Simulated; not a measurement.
The numbers below are computed, except where a source is named.
The hassium ion Hs4+, 104 electrons, occupied as [Rn] 5f14 6d4 (the NIST ground configuration).

Level of theory: scalar-relativistic Kohn-Sham, r2SCAN, spin-polarised, spherical densities, finite nucleus; open shells are filled with parallel spins first (spin-orbit coupling, left out, can overturn this in heavy ions); meta-GGA in the generalised Kohn-Sham scheme; Fermi nuclear charge, rms radius 5.97 fm (estimated from 0.836 A^(1/3) + 0.57 fm) (a radial shooting solver on a logarithmic mesh with Libxc functionals).

Energy parts (eV):
part                       energy
total                 -1157222.90
kinetic                1486411.98
electron-nucleus      -3039188.76
Hartree                 412829.32
exchange-correlation    -17275.43

Orbitals (lengths in bohr, moments of r in powers of bohr; r(90%) holds 90 % of the orbital's charge):
orbital,occ.,eigenvalue (eV),r(90%)
1s down,1,-174344.5,0.0199
1s up,1,-174344.5,0.0199
2s up,1,-34939.12,0.0696
2s down,1,-34938.91,0.0696
2p up,3,-26926.55,0.0717
2p down,3,-26926.37,0.0717
3s up,1,-9312.976,0.169
3s down,1,-9312.957,0.169
3p up,3,-7157.728,0.185
3p down,3,-7157.703,0.185
3d up,5,-5741.192,0.175
3d down,5,-5741.080,0.175
4s up,1,-2639.609,0.350
4s down,1,-2639.488,0.350
4p up,3,-1939.615,0.391
4p down,3,-1939.536,0.391
4d up,5,-1397.541,0.413
4d down,5,-1397.424,0.413
4f up,7,-879.5921,0.408
4f down,7,-879.4666,0.408
5s up,1,-687.7189,0.687
5s down,1,-687.3139,0.688
5p up,3,-459.2938,0.794
5p down,3,-458.9780,0.794
5d up,5,-265.4002,0.920
5d down,5,-265.1524,0.919
6s up,1,-149.7621,1.46
6s down,1,-148.5170,1.44
6p up,3,-91.8561,1.83
6p down,3,-88.9538,1.80
5f up,7,-86.9381,1.23
5f down,7,-86.3211,1.21
6d up,4,-45.8296,2.54
6d down,0,-41.3961,2.55

The highest occupied level is 6d up at -45.830 eV. The electron density at the nucleus is 2.819e+07 e/bohr^3 (large components only). Summed over all electrons, <r^2> = 47.59 bohr^2, which gives a Langevin (diamagnetic) susceptibility term of -37.7 x 10^-6 cm^3/mol. Spin moment in Bohr magnetons: 4. The spin density at the nucleus is -218.2 e/bohr^3 (1s -0.2, 2s -16.5, 3s 8.4, 4s 17.7, 5s 0.3, 6s -227.9). For comparison, the ionisation energy in NIST's Atomic Spectra Database is 51.2 eV (semi-empirical). In exact Kohn-Sham theory the highest level is minus the ionisation energy, but local and semilocal functionals leave it too shallow, through self-interaction and a potential that decays too fast; potentials with the right tail come closer. The density falls to 0.001 e/bohr^3 at r = 3.38 bohr.

Run time: the run behind this took 0.23 s (wall time) on one thread (processor not recorded).
